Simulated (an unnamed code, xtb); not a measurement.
## Two isomers of C3H2BrF

Structure I is `FC1=C[C@@H]1Br`, a singlet and structure II is `C#C[C@H](F)Br`, a singlet. Both are isolated molecules in the gas phase, relaxed with PBE-D3(BJ)/def2-SVP.

Runs give these differences E(II) − E(I): GFN2-xTB −0.575 eV; HF/STO-3G −0.605 eV (at GFN2-xTB geometries); r2SCAN-D4/def2-SVP −0.287 eV (at GFN2-xTB geometries).

Question: Estimate E(II) − E(I) at the level CCSD(T)/def2-SVP + ΔMP2/def2-TZVPP.

Answer: Calculated at CCSD(T)/def2-SVP + ΔMP2/def2-TZVPP: E(II) − E(I) = −0.707 eV, so structure II lies lower.

Level by level:

```json
{"level": "GFN2-xTB", "geometry": "GFN2-xTB", "E(II) − E(I) (eV)": "−0.575", "departure from the last row (eV)": "+0.132", "job, with rough time for the two": "optimisation"}
{"level": "HF/STO-3G", "geometry": "GFN2-xTB", "E(II) − E(I) (eV)": "−0.605", "departure from the last row (eV)": "+0.102", "job, with rough time for the two": "single point, 0.66 s"}
{"level": "r2SCAN-D4/def2-SVP", "geometry": "GFN2-xTB", "E(II) − E(I) (eV)": "−0.287", "departure from the last row (eV)": "+0.420", "job, with rough time for the two": "single point, 3.1 s"}
{"level": "PBE-D3(BJ)/def2-SVP", "geometry": "PBE-D3(BJ)/def2-SVP", "E(II) − E(I) (eV)": "−0.190", "departure from the last row (eV)": "+0.517", "job, with rough time for the two": "optimisation, 21 s"}
{"level": "HF/def2-SVP", "geometry": "PBE-D3(BJ)/def2-SVP", "E(II) − E(I) (eV)": "−0.681", "departure from the last row (eV)": "+0.026", "job, with rough time for the two": "part of the CCSD(T) run"}
{"level": "MP2/def2-SVP", "geometry": "PBE-D3(BJ)/def2-SVP", "E(II) − E(I) (eV)": "−0.536", "departure from the last row (eV)": "+0.170", "job, with rough time for the two": "part of the CCSD(T) run"}
{"level": "CCSD(T)/def2-SVP", "geometry": "PBE-D3(BJ)/def2-SVP", "E(II) − E(I) (eV)": "−0.563", "departure from the last row (eV)": "+0.143", "job, with rough time for the two": "single point"}
{"level": "CCSD(T)/def2-SVP + ΔMP2/def2-TZVPP", "geometry": "PBE-D3(BJ)/def2-SVP", "E(II) − E(I) (eV)": "−0.707", "departure from the last row (eV)": "", "job, with rough time for the two": "single point, 33 s"}
```

As drawn, II has 1 C≡C in place of 1 C=C, 1 C–C. Structure I has a 3-membered ring, II no ring.

None of the levels shown reverses the order. The largest departure from CCSD(T)/def2-SVP + ΔMP2/def2-TZVPP is that of PBE-D3(BJ)/def2-SVP, 0.517 eV. The last row adds to CCSD(T) the change of the MP2 difference between the two basis sets, here −0.143 eV, a large step that makes the value less sure.

With harmonic frequencies from PBE-D3(BJ)/def2-SVP (ideal gas, rigid rotor, one conformer each, 298.15 K, 1 atm): on the last row, ΔE + ΔZPE = −0.725, ΔH = −0.713, ΔG = −0.737 eV.

The correlated steps freeze 13 core orbitals; the filled d shell of Br is correlated, in a basis made for valence electrons. Codes used: unnamed code, xtb 6.7.1; the last row on 2 threads of Intel(R) Xeon(R) Processor @ 2.70GHz on a shared host.
